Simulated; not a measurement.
One change: `CC[SiH]1CO1` becomes `OC[SiH]1CO1`.

PBE0-D4/def2-TZVP geometries, multiplicity 1. Each molecule was computed in one conformer, which needn't be the lowest.

```json
{"property": "size of the dipole moment (PBE/def2-TZVPP) / D", "`CC[SiH]1CO1`": "2.18"}
{"property": "LUMO energy (PBE0/def2-TZVPP) / eV", "`CC[SiH]1CO1`": "0.05"}
{"property": "HOMO–LUMO gap (ωB97M-V/def2-TZVPP) / eV", "`CC[SiH]1CO1`": "11.34"}
{"property": "size of the dipole moment (B3LYP/def2-TZVPP) / D", "`CC[SiH]1CO1`": "2.37"}
{"property": "HOMO–LUMO gap (PBE/def2-TZVPP) / eV", "`CC[SiH]1CO1`": "5.26"}
{"property": "HOMO energy (B3LYP/def2-TZVPP) / eV", "`CC[SiH]1CO1`": "-7.12"}
```

Problem. What does the change do to each property? (Best estimate.)

Solution. The program gave:
```tsv
property	`OC[SiH]1CO1`	shift
size of the dipole moment (PBE/def2-TZVPP) / D	1.57	-0.61
LUMO energy (PBE0/def2-TZVPP) / eV	-0.45	-0.50
HOMO–LUMO gap (ωB97M-V/def2-TZVPP) / eV	11.09	-0.25
size of the dipole moment (B3LYP/def2-TZVPP) / D	1.62	-0.75
HOMO–LUMO gap (PBE/def2-TZVPP) / eV	4.87	-0.39
HOMO energy (B3LYP/def2-TZVPP) / eV	-7.35	-0.23
```

With PBE0 the HOMO falls by 0.23 eV and the LUMO falls by 0.50 eV, so the gap narrows by about 0.27 eV. PBE moves the HOMO by -0.11 eV and ωB97M-V by -0.23 eV. The zero-point energy changes by -61.5 kJ/mol with -6 modes. Dipoles are sizes alone; their direction can turn.

Positive LUMOs are unbound, so they and the gaps depend on the basis.

B3LYP here is the variant with VWN-RPA as its local correlation; programs differ in this.

Wall-clock times of runs on species here (11 to 13 atoms): PBE0-D4/def2-TZVPP single point (2 runs), 2.9 to 3.2 s each; B97M-V/def2-TZVPP single point (2 runs), 9 to 9.5 s each; wB97M-V/def2-TZVPP single point (2 runs), 11 to 13 s each; PBE0-D4/def2-TZVP relaxation (2 runs), 35 to 40 s each; PBE0-D4/def2-TZVP vibrational analysis (2 runs), 2.4 to 3.1 min each. They ran on 4 threads of Arm Neoverse V1. The hosts were shared with other jobs. The program was a development build.
